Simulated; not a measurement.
Harmonic frequencies (cm⁻¹) at PBE0-D4/def2-TZVP from the program: 45, 89, 117, 245, 356, 418, 456, 518, 623, 680, 709, 802, 875, 920, 939, 942, 1105, 1313, 2203, 2213, 2215, 2227, 2228, 2573.

Each molecule was computed in one conformer, which needn't be the lowest.

Problem. Which molecule is it?
A. `F[SiH2]B[SiH3]`
B. `FB[SiH2][SiH3]`
C. `C/C=N/C`
D. `B1NCN1`

Solution. B.

Wall times of runs on species here: PBE0-D4/def2-TZVP vibrational analysis (4 runs), 76 s to 2.8 min each. They ran on 2 threads of Arm Neoverse V1 or Arm Neoverse V2. Shared hosts; development build.
